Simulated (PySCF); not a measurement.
# Finite-field polarisability of Cl²⁺ (chlorine, charge +2)

[Ne] 3s2 3p3, high-spin 4S determinant. All numbers are calculated (PySCF 2.14, the spin-free X2C one-electron Hamiltonian (Gaussian nucleus), in aug-cc-pVDZ-DK (5s4p2d, 27 functions)). Frozen: [Ne]. Energy changes in a uniform field (μhartree):

```json
{"axis": "x", "F (au)": "0.0058", "HF": "-99.994", "MP2": "-95.612", "CCSD": "-94.745", "CCSD(T)": "-94.863"}
{"axis": "x", "F (au)": "0.0116", "HF": "-399.992", "MP2": "-382.472", "CCSD": "-379.009", "CCSD(T)": "-379.479"}
```

**Question.** Derive α along x at CCSD(T) from the two fields.

**Answer.** With ΔE = −αF²/2 − γF⁴/24, α = −(16 ΔE(F) − ΔE(2F))/(6F²) = 5.640 bohr³.

**Question.** And the mean polarisability at each level?

**Answer.** HF 5.945, MP2 5.684, CCSD 5.633, CCSD(T) 5.640 bohr³.

A double-zeta set is small for polarisabilities.
